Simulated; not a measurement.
Au III, configuration [Xe] 4f14 5d9. All-electron calculation, scalar-relativistic Kohn-Sham, PBE, spin-polarised, spherical densities, point nucleus; open shells are filled with parallel spins first (spin-orbit coupling, left out, can overturn this in heavy ions). Program: a radial shooting solver on a logarithmic mesh with Libxc functionals.

X-ray form factor f0, the Fourier transform of the density (f0(0) = 77):

sin(theta)/lambda (1/angstrom)  f0 (electrons)
0.05                                    76.235
0.1                                     74.086
0.15                                    70.928
0.2                                     67.206
0.25                                    63.306
0.3                                     59.491
0.4                                     52.617
0.5                                     46.902
0.6                                     42.148
0.8                                     34.520
1                                       28.491
1.25                                    22.777
1.5                                     18.907
2                                       14.702

Timing: the run behind this took 0.32 s of wall time on one thread (processor not recorded).
